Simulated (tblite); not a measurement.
Compound: C₈H₉OP.
Structure used (GFN2-xTB), in Å, numbered top down from 1:
```xyz
19
C8H9OP angstrom
C      2.600   -0.320    0.182
C      1.246   -0.833   -0.261
O      1.115   -1.968   -0.663
C      0.116    0.131   -0.178
C      0.382    1.480   -0.423
C     -0.560    2.481   -0.432
P     -2.248    2.258   -0.102
C     -2.257    0.550    0.173
C     -1.185   -0.323    0.107
C     -1.449   -1.773    0.370
H      2.515    0.344    1.038
H      3.231   -1.171    0.430
H      3.073    0.218   -0.638
H      1.401    1.760   -0.653
H     -0.235    3.489   -0.657
H     -3.226    0.127    0.413
H     -1.336   -2.342   -0.551
H     -2.457   -1.919    0.752
H     -0.737   -2.179    1.085
```

Calculated harmonic vibrations of the isolated species, GFN2-xTB (tblite), most abundant isotopes, no scaling. Errors from tens to a few hundred cm⁻¹ against measured bands are possible. One conformer, not necessarily the lowest.

Harmonic wavenumbers (cm⁻¹): 40.7, 79.7, 137.8, 168.8, 179.2, 216.4, 276.9, 309.2, 369.1, 392.6, 432.9, 478.9, 529.2, 559.8, 650.0, 667.8, 717.1, 780.3, 830.3, 853.0, 908.7, 921.3, 969.9, 991.0, 1016.7, 1032.3, 1054.4, 1152.3, 1198.9, 1234.4, 1273.9, 1347.0, 1366.5, 1396.9, 1405.8, 1459.5, 1463.7, 1467.1, 1472.6, 1479.5, 1545.0, 1726.6, 3012.4, 3021.6, 3030.1, 3036.4, 3038.8, 3041.6, 3042.6, 3048.7, 3064.3.

A = 2108, B = 865.2, C = 636.3 MHz; mass 152.039 u (most abundant isotopes); point group C1, symmetry number 1.

Problem. Zero-point energy?

Solution. Half the sum of the wavenumbers: 31945 cm⁻¹ = 91.34 kcal/mol.

Problem. Give the ideal-gas entropy at 298.15 K and 1 bar in the rigid-rotor, harmonic-oscillator model (classical rotation).

Solution. Translation 40.99, rotation 30.01, vibration 29.01: S = 100.0 cal/(mol K).

Problem. And Cp and H(298.15 K) − H(0)?

Solution. Cp = 39.78 cal/(mol K), of which vibrations give 31.83 (their classical limit is 51 R = 101.3); H(298.15 K) − H(0) = 7.05 kcal/mol without the zero-point energy, 4.68 from vibrations.

Problem. Blend soft modes into free rotors: weight 1/[1 + (100 cm⁻¹/ν̃)⁴] for the oscillator and the rest for a rotor with moment μB/(μ + B), μ = h/(8π²ν), B = 10⁻⁴⁴ kg m². What vibrational entropy results?

Solution. 26.93 cal/(mol K) in place of 29.01, which changes −T·S at 298.15 K by +0.62 kcal/mol.

Problem. What must be added to the electronic energy to get the Gibbs energy at 298.15 K and 1 bar?

Solution. ZPE + [H(298.15 K) − H(0)] − T·S = 91.34 + 7.05 − 29.82 = 68.57 kcal/mol.

Hindered rotation and anharmonicity are outside this model. Other conformers, if any are populated, would add a mixing term that is left out. The structure is chiral; the term R ln 2 for an equal mix with its mirror image is left out.

Cost: the GFN2-xTB harmonic vibrations run behind this (19 atoms in its input) needed 0.91 s (wall time) on one thread of Intel Xeon Platinum 8488C. The host was shared with other jobs.
